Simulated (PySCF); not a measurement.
PySCF was given this input:
```python
from pyscf import gto, scf, dft

mol = gto.Mole()
mol.atom = '''
    P     0.002989   -0.000868    0.113616
    H    -0.022211    1.044629   -0.844191
    H    -0.022621   -1.031604   -0.860048
'''
mol.basis = '6-31g*'
mol.charge = 1
mol.spin = 0
mol.verbose = 3
mol.build()

mf = dft.RKS(mol)
mf.xc = 'pbe0'
mf.kernel()
```

### Question
What does this run give for the HOMO energy, HOMO-LUMO gap, total energy, number of basis functions, Mulliken (on the basis functions themselves) charges in atom order?

### Answer

HOMO energy: -16.86 eV
HOMO-LUMO gap: 4.15 eV
total energy: -341.979089 Ha
number of basis functions: 22
Mulliken (on the basis functions themselves) charges in atom order: P1 0.73, H2 0.13, H3 0.13
